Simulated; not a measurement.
A structure relaxed at PBE0-D4/def2-TZVP, charge 0, singlet:

```tsv
atom	x (Å)	y (Å)	z (Å)
Be1	-0.8494	0.7734	-0.5474
C2	0.5642	0.1269	0.3312
C3	-0.6027	-0.9255	-0.3099
C4	0.4633	1.3794	0.2163
C5	0.4246	-1.3542	0.3098
```

Give its formula and point group.

the cluster BeC4. Point group Cs (tolerance 0.1 Å).

Summarise the bond lengths by kind (pairs closer than 1.2 times the sum of covalent radii, bridged metal pairs left out).

4 × C–C 1.26 to 1.70 Å; 3 × Be–C 1.64 to 1.79 Å.

The restricted singlet is unstable towards broken spin symmetry in Hartree–Fock (as tested in another run); at PBE0-D4/def2-TZVP this wasn't settled. Another isomer (singlet) lies 0.90 eV lower at PBE0-D4/def2-TZVP; other spin states weren't run for this one.

Time and hardware: the PBE0-D4/def2-TZVP relaxation behind this (5 atoms in its input) took 7.5 s (wall time) on 4 threads of Arm Neoverse V1. The host was shared with other jobs. The program was a development build.
